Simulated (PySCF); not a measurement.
H4F2Ga2, singlet, geometry from GFN2-xTB (such geometries of metal compounds can be far from the true shape). Base run: PBE0/STO-3G (PySCF).

Here is a job for PySCF.
```python
from pyscf import gto, scf, dft

mol = gto.Mole()
mol.atom = '''
    Ga    1.564462    0.013201    0.000685
    Ga   -1.564462   -0.013201   -0.000685
    F    -0.010477    1.241196    0.009028
    H     2.158458    0.007958    1.410900
    H     2.159519    0.028478   -1.409009
    F     0.010477   -1.241196   -0.009028
    H    -2.159519   -0.028478    1.409009
    H    -2.158458   -0.007958   -1.410900
'''
mol.basis = 'sto-3g'
mol.charge = 0
mol.spin = 0
mol.verbose = 4
mol.symmetry = True
mol.build()

mf = dft.RKS(mol)
mf.xc = 'pbe0'
mf.kernel()
mf.analyze()
```

The base run was repeated with changes; each row names its change, and settings that it needs were set with it.

```tsv
change	ΔE vs base (mEh)	point group used	SCF cycles	outcome
base	0.000	D2h	10	converged
irrep_nelec = Ag:22 B1g:4 B2g:8 B3g:8 Au:2 B1u:20 B2u:10 B3u:10	640.7	D2h	13	converged
symmetry_subgroup = C2h	0.000	C2h	10	converged
symmetry = off	0.000	C1	10	converged
symmetry_subgroup = C2v	0.000	C2v	10	converged
irrep_nelec = Ag:20 B1g:4 B2g:8 B3g:8 Au:2 B1u:18 B2u:12 B3u:12	1086.7	D2h	11	converged
irrep_nelec = Ag:22 B1g:2 B2g:8 B3g:8 Au:2 B1u:18 B2u:14 B3u:10	313.0	D2h	11	converged
symmetry_subgroup = D2	-	-	-	input refused
irrep_nelec = Ag:22 B1g:4 B2g:6 B3g:10 Au:2 B1u:18 B2u:12 B3u:10	503.0	D2h	10	converged
```

- symmetry_subgroup = D2: ended with `pyscf.lib.exceptions.PointGroupSymmetryError: D2 not in Ablien subgroup of D2h`
